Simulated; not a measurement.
Program: an electronic-structure code. Geometries: PBE0-D4/def2-TZVP. ΔE: electronic, gas phase. CCSD(T)/CBS is the MP2 limit (def2-TZVPP, def2-QZVPP) plus CCSD(T) − MP2 in def2-TZVPP, frozen cores. Functionals use def2-TZVPP. B3LYP here is the variant with VWN-RPA as its local correlation; programs differ in this. For Ga outer-core shells are correlated without core-valence functions, which leaves a few kJ/mol of doubt a bond. Scalar relativity is left out up to krypton. One conformer a species, not always the lowest.

Reaction (formal exchange of groups at a Ga–O bond): `C[O][Ga]([OH])[O]C` + `C#CCOC=O` → `C[O][GaH][OH]` + `C#CCOC(=O)OC`

`C[O][Ga]([OH])[O]C`:

Cartesian coordinates in Å:
```
C 0.332 -0.811 -2.274
O -0.158 -0.639 -0.963
Ga 0.499 0.570 0.147
O 1.827 1.621 -0.383
O -0.180 0.717 1.772
C -1.232 -0.108 2.226
H 0.708 -1.833 -2.394
H 1.142 -0.119 -2.528
H -0.481 -0.661 -2.992
H 2.108 2.241 0.294
H -2.072 0.517 2.547
H -0.895 -0.694 3.087
H -1.596 -0.803 1.462
```

`C#CCOC=O`:

Cartesian coordinates in Å:
```
C 1.854 0.931 -1.123
C 0.731 0.590 -0.883
C -0.635 0.182 -0.608
O -0.691 -1.053 0.118
C -0.612 -0.949 1.448
O -0.520 0.067 2.069
H 2.853 1.236 -1.327
H -1.154 0.960 -0.043
H -1.170 -0.009 -1.538
H -0.655 -1.956 1.886
```

`C[O][GaH][OH]`:

Z-matrix (Å, degrees):
```
C
O 1 1.409
H 1 1.096 2 109.6
H 1 1.096 2 113.1 3 -120.9
H 1 1.095 2 109.6 3 118.3
Ga 2 1.770 1 123.0 3 120.3
O 6 1.786 2 112.7 1 0.1
H 6 1.546 2 121.2 1 -179.9
H 7 0.959 6 114.5 2 179.9
```

`C#CCOC(=O)OC`:

Cartesian coordinates in Å:
```
C 2.065 0.015 2.604
C 0.943 -0.196 2.239
C -0.422 -0.454 1.812
O -0.819 0.393 0.733
C -0.464 -0.039 -0.480
O 0.084 -1.077 -0.727
O -0.839 0.878 -1.361
C -0.541 0.554 -2.715
H 3.064 0.200 2.922
H -0.532 -1.500 1.519
H -1.120 -0.229 2.620
H -0.897 1.397 -3.303
H 0.533 0.420 -2.850
H -1.054 -0.362 -3.012
```

Task: Is it downhill or uphill in electronic energy at CCSD(T)/CBS, and by how much? (Estimate.)

Result: Computed: Uphill: ΔE = +33.9 kJ/mol.

Task: What do these levels give: PBE-D4, ωB97X-V, ωB97M-V, r2SCAN, PBE0, B3LYP, SCS-MP2/def2-TZVPP, CCSD(T)/def2-TZVPP, MP2/def2-QZVPP, SCS-MP2/def2-QZVPP, HF/CBS(def2), MP2/CBS(def2)? (Best estimate.)

Result: The calculation gave: PBE-D4 21.3, ωB97X-V 21.0, ωB97M-V 19.9, r2SCAN 20.4, PBE0 18.3, B3LYP 27.4, SCS-MP2/def2-TZVPP 40.1, CCSD(T)/def2-TZVPP 34.1, MP2/def2-QZVPP 39.0, SCS-MP2/def2-QZVPP 40.5, HF/CBS(def2) 25.0, MP2/CBS(def2) 38.7 kJ/mol.

Largest T1 diagnostic among the species: 0.015.

In def2-TZVPP, CCSD(T) changes the Hartree–Fock value by +9.9 kJ/mol (the triples alone add +0.3 kJ/mol) and MP2 changes it by +14.7 kJ/mol. From PBE to PBE0 (25 % exact exchange), in def2-TZVPP and without D4, ΔE moves by −3.2 kJ/mol.

Wall-clock times of runs on species here (9 to 14 atoms): PBE0-D4/def2-TZVPP single point (4 runs), 3 to 3.7 s each on 2 threads, plus one NVIDIA H100 GPU for 2 of the runs; CCSD(T)/def2-TZVPP single point (4 runs), 6 to 17 s each on one NVIDIA H100 GPU, with 2 threads; MP2/def2-QZVPP single point (3 runs), 5 to 7.5 s each on one NVIDIA H100 GPU, with 2 threads; B97M-V/def2-TZVPP single point, 8.5 s on 2 threads; CCSD(T)/def2-QZVPP single point, 30 s on one NVIDIA H100 GPU, with 2 threads; PBE0-D4/def2-TZVP vibrational analysis, 2.4 min on one NVIDIA H100 GPU, with 2 threads. The processor was AMD EPYC 7R13. The hosts and some GPUs were shared, so the times are rough. The program was a development build.
